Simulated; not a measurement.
Reactions of `OBC(F)[SiH3]`.

Program: an electronic-structure code. Geometries: PBE0-D4/def2-TZVP. ΔE: electronic, gas phase. CBS: MP2 limit from def2 TZ/QZ plus the TZ coupled-cluster correction, frozen cores. This one scheme is used for every species. Functionals use def2-TZVPP. Elements past krypton have def2 core potentials. For Sn outer-core shells are correlated without core-valence functions, which leaves a few kJ/mol of doubt a bond. Each species was taken in one conformer, which may not be the lowest.

```csv
reaction,r2SCAN-D4 (kcal/mol),MP2/CBS(def2) (kcal/mol)
`OBC(F)[SiH3]` + `N[Si](N)(O)[SiH3]` → `FC([SiH3])B[SiH3]` + `N[Si](N)(O)O`,4.4,4.6
`OBC(F)[SiH3]` + `[NH2][Al]([NH2])[OH]` → `[NH2][Al]([NH2])[O][SiH3]` + `OBCF`,-28.6,-29.9
`OBC(F)[SiH3]` + `[OH][Sn][F]` → `[F][Sn][O][SiH3]` + `OBCF`,-27.5,-30.0
`OBC(F)[SiH3]` + `O=C1CO1` → `O=C1OC1[SiH3]` + `OBCF`,-0.5,-1.5
`OBC(F)[SiH3]` + `CNB(C)Cl` → `CNB(C)[SiH3]` + `OBC(F)Cl`,34.5,37.3
```

Q: Give the CCSD(T)/CBS values in the same order. (Estimate.)

A: The calculation gave: 5.3, -29.4, -29.1, -1.2, 35.1 kcal/mol.

Largest T1 diagnostic: 0.018, for `[OH][Sn][F]`.

Wall times of runs on species here: PBE0-D4/def2-TZVP vibrational analysis (10 runs), 15 s to 4.3 min each. They ran on 2 to 4 threads of various Arm Neoverse and Intel Xeon processors (where recorded). Some shared hosts; development build.
